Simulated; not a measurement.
Reactions of C4H9Cl, SMILES `CC(C)CCl`.

Program: an electronic-structure code. Geometries: PBE0-D4/def2-TZVP. ΔE: electronic, gas phase. CBS: MP2 limit from def2 TZ/QZ plus the TZ coupled-cluster correction, frozen cores. This one scheme is used for every species. Functionals use def2-TZVPP. Triplets are unrestricted, without spin–orbit coupling. One conformer a species, not always the lowest.

```tsv
reaction	CCSD(T)/CBS(def2) (kJ/mol)
`CC(C)CCl` + ethanol → `OCCCCl` + propane	?
`CC(C)CCl` + H₂ → `CCCCl` + CH₄	?
`CC(C)CCl` + HCl → `CC(Cl)CCl` + CH₄	8
`CC(C)CCl` + H₂ → `CC(C)C` + HCl	-75
`CC(C)CCl` + `O[SiH2][AlH2]` → `CO[SiH2][AlH2]` + `CCCCl`	60
`CC(C)CCl` → `CCCCl` + `[CH2]` (triplet)	442
```

Problem. Fill in the missing values. (Best estimate.)

Solution. Computed: `CC(C)CCl` + ethanol → `OCCCCl` + propane: +9.2 kJ/mol; `CC(C)CCl` + H₂ → `CCCCl` + CH₄: -60.8 kJ/mol.

Largest T1 diagnostic: 0.012, for `O[SiH2][AlH2]`.

Wall-clock times of runs on species here: PBE0-D4/def2-TZVP vibrational analysis (12 runs), 0.15 s to 5 min each. They ran on 2 to 4 threads of various AMD EPYC, Arm Neoverse and Intel Xeon processors (where recorded). Some shared hosts; development build.
